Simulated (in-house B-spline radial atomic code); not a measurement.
Whole-atom quantities along the 59-electron series, configuration [Kr] 4d10 4f13. Computed with an all-electron radial atomic-structure program (B-spline basis): non-relativistic Hartree-Fock, average of the configuration, point nuclei.

This level leaves out relativity, spin-orbit splitting included, which matters for heavy ions.

| ion | Z | E/Z² (Eh) | Σ<r²> (bohr²) | n(0)/Z³ (bohr⁻³) | Lamb diamagnetic shielding (ppm) | repulsion over attraction |
| --- | --- | --- | --- | --- | --- | --- |
| Pu35+ | 94 | -2.99 | 4.4031 | 0.72125 | 11360.9 | 0.12173 |
| Am36+ | 95 | -2.9988 | 4.2597 | 0.7215 | 11502.2 | 0.12072 |
| Cm37+ | 96 | -3.0074 | 4.1235 | 0.72175 | 11643.4 | 0.11973 |
| Bk38+ | 97 | -3.0158 | 3.9939 | 0.72199 | 11784.5 | 0.11875 |
| Cf39+ | 98 | -3.0241 | 3.8707 | 0.72223 | 11925.7 | 0.11778 |
| Es40+ | 99 | -3.0323 | 3.7532 | 0.72246 | 12066.9 | 0.11682 |
| Fm41+ | 100 | -3.0403 | 3.6412 | 0.72269 | 12208 | 0.11588 |
| Md42+ | 101 | -3.0482 | 3.5343 | 0.72292 | 12349.2 | 0.11495 |
| No43+ | 102 | -3.056 | 3.4322 | 0.72314 | 12490.3 | 0.11403 |

With what power of Z does the column «Σ<r²> (bohr²)» change over this range?

A fit of the logarithm of its size against log Z from Z = 94 to 102 has slope -3.05. Unscreened non-relativistic hydrogenic orbitals would give -2.

Run times: 9 timed runs behind this took 0.06 to 0.2 s of wall time each (median 0.1 s), on one thread (processor not recorded).
